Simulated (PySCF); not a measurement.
# `C[C@@H]([SiH3])[Si@](N)(O)C[SiH3]`: 4 charge schemes on one density

C3H15NOSi3.
Structure used (GFN2-xTB), in Å, numbered top down from 1:
```
atom  x, y, z in Å
C1    -2.3568   -0.3357   -0.8244
C2    -1.0865    0.3849   -0.3703
Si3   -1.5059    1.7743    0.8598
Si4    0.1900   -0.8505    0.3205
N5     0.5586   -2.2349   -0.6610
O6    -0.5459   -1.4104    1.6707
C7     1.8692   -0.0351    0.6697
Si8    2.6622    0.8719   -0.7872
H9    -3.0837    0.3646   -1.2342
H10   -2.8184   -0.8500    0.0149
H11   -2.1340   -1.0766   -1.5922
H12   -0.6390    0.8552   -1.2520
H13   -2.1231    1.2380    2.0724
H14   -2.4563    2.6941    0.2177
H15   -0.2936    2.5257    1.2023
H16   -0.1970   -2.8622   -0.8877
H17    1.1364   -2.0993   -1.4738
H18   -0.1482   -2.1245    2.1617
H19    2.5583   -0.8025    1.0210
H20    1.7481    0.6662    1.4937
H21    2.8430   -0.0444   -1.9209
H22    3.9833    1.3788   -0.3981
H23    1.8344    1.9995   -1.2235
```

Density: PBE0/pcSseg-1 (PySCF); schemes: Mulliken, IAO, Hirshfeld and ESP-fitted. One conformer (not necessarily the lowest) at the GFN2-xTB geometry, without solvent, vibrations or thermal averaging.

Question: Atoms with like bonding are taken together and averaged. At which atom do the 4 schemes differ most?

Answer: At C2: from -0.868 (Mulliken) to +0.048 e (ESP-fitted), 0.916 e apart.

Question: Which atoms carry the highest charge in the Mulliken, IAO, Hirshfeld and ESP-fitted schemes?

Answer: All schemes agree: Mulliken Si4 (+1.198); IAO Si4 (+1.340); Hirshfeld Si4 (+0.452); ESP-fitted Si4 (+0.779).

Question: For which atoms does the sign change between the 4 schemes (beyond +0.03 e in one, beyond −0.03 e in another)?

Answer: C2. Atomic charges aren't observables, and each scheme defines them in its own way.

Question: What partial charge does each atom carry?

Answer: In e; atoms taken as equivalent share a row and are averaged (×n: the atom named and its like, n in all):

| atom | environment | Mulliken | IAO | Hirshfeld | ESP-fitted |
| --- | --- | --- | --- | --- | --- |
| C1 | methyl carbon | -0.245 | -0.406 | -0.120 | -0.452 |
| C2 | sp3 carbon bound to silicon | -0.868 | -0.675 | -0.200 | +0.048 |
| Si3 | SiH3 silicon | +0.494 | +0.594 | +0.299 | +0.254 |
| Si4 | oxygen-bound silicon | +1.198 | +1.340 | +0.452 | +0.779 |
| N5 | silicon-bound nitrogen | -0.630 | -0.851 | -0.323 | -1.024 |
| O6 | silanol oxygen | -0.553 | -0.791 | -0.301 | -0.748 |
| C7 | sp3 carbon bound to silicon | -0.882 | -0.861 | -0.257 | -0.575 |
| Si8 | SiH3 silicon | +0.473 | +0.606 | +0.310 | +0.456 |
| H9/H10/H11 | methyl hydrogen | +0.119 | +0.138 | +0.036 | +0.116 |
| H12 | methine hydrogen | +0.175 | +0.146 | +0.032 | +0.017 |
| H13/H14/H15 | Si–H hydrogen | -0.080 | -0.120 | -0.080 | -0.086 |
| H16/H17 | N–H hydrogen | +0.190 | +0.261 | +0.111 | +0.379 |
| H18 | hydroxyl hydrogen | +0.241 | +0.365 | +0.174 | +0.460 |
| H19 | methylene hydrogen | +0.170 | +0.166 | +0.042 | +0.171 |
| H20 | methylene hydrogen | +0.178 | +0.166 | +0.041 | +0.133 |
| H21/H22/H23 | Si–H hydrogen | -0.083 | -0.124 | -0.080 | -0.122 |

Mean size of the charges over all atoms: IAO 0.375 e, Mulliken 0.319 e, ESP-fitted 0.298 e, Hirshfeld 0.146 e. Each set sums to the total charge, 0, to within 0.001 e. The IAO scheme projects the occupied orbitals on a minimal set of polarised atomic orbitals and counts the electrons in each atom's part of it.

Some averages cover members that differ in this geometry: H9/H10/H11, ESP-fitted +0.085 to +0.145; H13/H14/H15, Mulliken -0.094 to -0.058; H16/H17, ESP-fitted +0.365 to +0.393; H13/H14/H15, ESP-fitted -0.099 to -0.072 e.

Question: Sum the charges by element, for elements with more than one atom.

Answer: 
```csv
element,atoms,Mulliken,IAO,Hirshfeld,ESP-fitted
C,3,-1.995,-1.942,-0.577,-0.979
Si,3,+2.165,+2.539,+1.061,+1.488
H,15,+1.013,+1.045,+0.140,+1.263
```

Question: How closely do the schemes follow one another over all atoms?

Answer: Correlation coefficient and root-mean-square difference: Mulliken with IAO 0.98, 0.105 e; IAO with Hirshfeld 0.98, 0.318 e; Mulliken with Hirshfeld 0.94, 0.274 e; Hirshfeld with ESP-fitted 0.90, 0.244 e; IAO with ESP-fitted 0.90, 0.224 e; Mulliken with ESP-fitted 0.81, 0.260 e.

Run time: the PBE0/pcSseg-1 NMR shielding run behind this (23 atoms in its input) took 57 s of wall time on one thread of Arm Neoverse V1, with a peak memory of 1.1 GiB. The host was shared, so the time is rough.
